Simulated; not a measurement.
All-electron atom: Dy4+ in [Kr] 4d10 4f8 5s1.5 5p6 5d0.5 (fractional occupations, a model configuration). All-electron calculation, scalar-relativistic Kohn-Sham, PBEsol, spin-polarised, spherical densities, point nucleus; open shells are filled with parallel spins first (spin-orbit coupling, left out, can overturn this in heavy ions). Program: a radial shooting solver on a logarithmic mesh with Libxc functionals.

Unscreened Slater integrals over Kohn-Sham orbitals (cm^-1). They are taken over the spin-up orbitals.

\begin{tabular}{lr}
integral & value \\ \hline
F0(5d,5d) & 106170 \\
F2(5d,5d) & 56618 \\
F4(5d,5d) & 37991 \\
F0(5d,4f) & 133640 \\
F2(5d,4f) & 35837 \\
F4(5d,4f) & 17813 \\
G1(5d,4f) & 15494 \\
G3(5d,4f) & 13318 \\
G5(5d,4f) & 10349 \\
F0(5d,5p) & 119120 \\
F2(5d,5p) & 60054 \\
G1(5d,5p) & 71787 \\
G3(5d,5p) & 44804 \\
F0(5d,5s) & 123650 \\
G2(5d,5s) & 47366 \\
F0(4f,4f) & 269430 \\
F2(4f,4f) & 129120 \\
F4(4f,4f) & 81214 \\
F6(4f,4f) & 58482 \\
F0(4f,5p) & 168740 \\
F2(4f,5p) & 57917 \\
G2(4f,5p) & 28000 \\
G4(4f,5p) & 22229 \\
F0(4f,5s) & 186940 \\
G3(4f,5s) & 33086 \\
F0(5p,5p) & 140270 \\
F2(5p,5p) & 76099 \\
F0(5p,5s) & 148780 \\
G1(5p,5s) & 100260 \\
F0(5s,5s) & 159650 \\
\end{tabular}

Derived for the open shells (J is the average intra-shell exchange parameter used in DFT+U). 4f: F4/F2 = 0.629, F6/F2 = 0.453, J = (286 F2 + 195 F4 + 250 F6)/6435 = 10470 cm^-1. 5d: Racah B = F2/49 - 5 F4/441 = 724.7 cm^-1, C = 35 F4/441 = 3015 cm^-1, C/B = 4.16, F4/F2 = 0.671, J = (F2 + F4)/14 = 6758 cm^-1.

Cost: the calculation behind this took 0.32 s (wall time) on one thread (processor not recorded).
